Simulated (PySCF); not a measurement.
Deuteron quadrupole couplings in `CC[C@@H]1[SiH2][Si@H](C[SiH3])[C@H]1F`

Compound: C₅H₁₅FSi₃.
Cartesian coordinates in Å at the GFN2-xTB level; atoms count from 1:
```
atom  x, y, z in Å
C1    -3.263   -0.338   -1.014
C2    -1.984   -0.919   -0.425
C3    -1.243    0.101    0.430
Si4   -0.499    1.648   -0.459
Si5    1.254    1.028    0.945
C6     2.970    0.540    0.274
Si7    3.007   -0.686   -1.180
C8     0.018   -0.466    1.111
F9    -0.249   -0.869    2.416
H10   -3.763   -1.069   -1.646
H11   -3.037    0.542   -1.613
H12   -3.948   -0.044   -0.221
H13   -2.232   -1.797    0.179
H14   -1.328   -1.250   -1.236
H15   -1.916    0.427    1.230
H16   -1.325    2.850   -0.290
H17   -0.375    1.435   -1.907
H18    1.428    1.677    2.257
H19    3.477    1.456   -0.028
H20    3.563    0.126    1.090
H21    4.375   -0.777   -1.697
H22    2.584   -2.015   -0.737
H23    2.113   -0.208   -2.239
H24    0.363   -1.373    0.600
```

Level: PBE0/pcSseg-1 (PySCF, non-relativistic); Q(2H) = 0.00286 b; rigid geometry, the same for H and D, with no vibrational averaging.

Question: Rank these positions by the coupling χzz of a deuteron there, largest first.
A. H11 (methyl hydrogen)
B. H14 (methylene hydrogen)
C. H19 (methylene hydrogen)
D. H23 (Si–H hydrogen)
E. H24 (methine hydrogen)

Answer: C (215 kHz), A (210 kHz), B (201 kHz), E (195 kHz), D (108 kHz).

Give the electric field gradient Vzz (the principal value of largest size), its asymmetry and the 2H coupling at each hydrogen.

| atom | bonded to | bond length (Å) | Vzz (au) | η | χzz (kHz) |
| --- | --- | --- | --- | --- | --- |
| H10 | C1 | 1.088 | 0.3157 | 0.01 | 212 |
| H11 | C1 | 1.089 | 0.3131 | 0.03 | 210 |
| H12 | C1 | 1.088 | 0.3141 | 0.02 | 211 |
| H13 | C2 | 1.094 | 0.2993 | 0.02 | 201 |
| H14 | C2 | 1.094 | 0.2998 | 0.03 | 201 |
| H15 | C3 | 1.095 | 0.3023 | 0.05 | 203 |
| H16 | Si4 | 1.469 | 0.1622 | 0.02 | 109 |
| H17 | Si4 | 1.470 | 0.1618 | 0.02 | 109 |
| H18 | Si5 | 1.473 | 0.1577 | 0.02 | 106 |
| H19 | C6 | 1.090 | 0.3203 | 0.00 | 215 |
| H20 | C6 | 1.091 | 0.3188 | 0.00 | 214 |
| H21 | Si7 | 1.466 | 0.1611 | 0.01 | 108 |
| H22 | Si7 | 1.464 | 0.1626 | 0.01 | 109 |
| H23 | Si7 | 1.466 | 0.1608 | 0.01 | 108 |
| H24 | C8 | 1.096 | 0.2905 | 0.10 | 195 |

Average by the element that carries the hydrogen.

on C: 207 kHz over 9 positions, mean bond length 1.092 Å; on Si: 108 kHz over 6 positions, mean bond length 1.468 Å.

How does χzz go with the bond length over the 9 C–H bonds?

A straight-line fit has a slope of -19.0 kHz for each 0.01 Å, with a correlation coefficient of -0.88, over lengths from 1.088 to 1.096 Å. The longer bonds have the smaller couplings here.

Geometry: GFN2-xTB, one conformer, isolated molecule. GFN2-xTB bond lengths can be off by several hundredths of an ångström, more for odd bonds, and the gradients follow them. A larger basis could move these couplings by a tenth or more.

The run behind these numbers computed NMR shieldings as well. On one thread of an Arm Neoverse N1, shared host with 64 logical CPUs at a one-minute load of 61, this took 2.4 min (grids of density and orbitals included) and 1.1 GiB of memory at its peak.
